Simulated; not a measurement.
Results of a calculation; reference values are marked as such.
Mc, 115 electrons, occupied as [Rn] 5f14 6d10 7s2 7p3 (a chosen configuration; the ground configuration is not known). Level of theory: scalar-relativistic Kohn-Sham, OLYP, spin-polarised, spherical densities, point nucleus; open shells are filled with parallel spins first (spin-orbit coupling, left out, can overturn this in heavy ions) (a radial shooting solver on a logarithmic mesh with Libxc functionals).

Local quantities along the radius. ELF = 1/(1 + alpha^2) is the electron localisation function; alpha = (tau - tau_W)/tau_unif compares the Pauli kinetic energy density with that of the uniform gas (summed over spins); 4 pi r^2 rho is in e/bohr; r v_xc is r times the local exchange-correlation potential of spin up (hartree bohr). tau is taken from the large components.

r (bohr)     ELF    alpha  4 pi r^2 rho   r v_xc
0.0007114  1.000  0.01201         63.71  -0.1856
0.0009797  1.000  0.01623         84.35  -0.2100
0.00136    0.999  0.02313         109.6  -0.2472
0.001873   0.999  0.03468         136.6  -0.2926
0.0026     0.997  0.05696         163.0  -0.3448
0.003581   0.990   0.1023         181.6  -0.3967
0.004971   0.957   0.2110         186.5  -0.4432
0.006845   0.816   0.4748         175.1  -0.4708
0.009502   0.480    1.041         156.3  -0.4750
0.01309    0.330    1.424         154.5  -0.5236
0.01802    0.512   0.9757         187.9  -0.6664
0.02502    0.741   0.5917         235.5  -0.8159
0.03445    0.696   0.6611         235.9  -0.9095
0.04782    0.384    1.266         195.8  -0.9135
0.06586    0.473    1.056         211.8   -1.075
0.09143    0.693   0.6654         242.2   -1.270
0.1259     0.418    1.181         183.3   -1.255
0.1748     0.506   0.9884         180.0   -1.418
0.2407     0.685   0.6783         171.4   -1.578
0.3341     0.306    1.507         87.88   -1.337
0.4601     0.600   0.8163         82.56   -1.532
0.6388     0.549   0.9062         59.86   -1.545
0.8797     0.447    1.113         32.40   -1.397
1.221      0.567   0.8748         19.13   -1.336
1.682      0.502   0.9961         9.320   -1.178
2.334      0.474    1.054         3.710   -1.042
3.215      0.599   0.8184         1.461  -0.9436
4.463      0.544   0.9150        0.4383  -0.5981
6.146      0.204    1.974       0.07967  -0.4178
8.532      0.017    7.710      0.007098  -0.4471
11.75      0.000    65.78     0.0002061  -0.1834

On this mesh the ELF has minima near r = 0.013, 0.056, 0.15, 0.33, 0.88, 2.0 bohr, which separate the shells, and maxima near 0.029 (0.76), 0.091 (0.69), 0.24 (0.68), 0.54 (0.64), 1.2 (0.57), 3.8 (0.62).

Self-consistent cycle (total energy in hartree, residual of the potential): 1: -50675.53641, 2e+01; 2: -50677.86586, 1e+01; 3: -50673.31172, 2e+00; 4: -50672.18824, 3e-01; 5: -50672.21159, 2e-02; 6: -50672.22283, 3e-03; 7: -50672.22344, 5e-04; 8: -50672.22353, 4e-04; 9: -50672.22353, 9e-05; 10: -50672.22353, 1e-05; 11: -50672.22353, 5e-07; 12: -50672.22353, 8e-07; 13: -50672.22353, 4e-07; 14: -50672.22353, 1e-08.

The calculation behind this took 0.48 s of wall time on one thread (processor not recorded).
